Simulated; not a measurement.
Values are calculated unless marked as measured or tabulated.
Species: Rn4+. Configuration: [Xe] 4f14 5d9 6s2 6p2 7p1 (not the ground configuration). Code: a radial shooting solver on a logarithmic mesh with Libxc functionals. Model: Dirac Kohn-Sham, LDA (Slater exchange, Perdew-Wang correlation), spin-unpolarised, spherical densities, finite nucleus; open shells are shared between the two j in proportion to 2j + 1; Fermi nuclear charge, rms radius 5.6915 fm.

X-ray form factor f0, the Fourier transform of the density (f0(0) = 82):

sin(theta)/lambda (1/angstrom),f0 (electrons)
0.05,81.008
0.1,78.503
0.15,75.291
0.2,71.787
0.25,68.129
0.3,64.460
0.4,57.619
0.5,51.719
0.6,46.661
0.8,38.554
1,32.366
1.25,26.306
1.5,21.698
2,16.167

The calculation behind this needed 0.19 s (wall time) on one thread (processor not recorded).
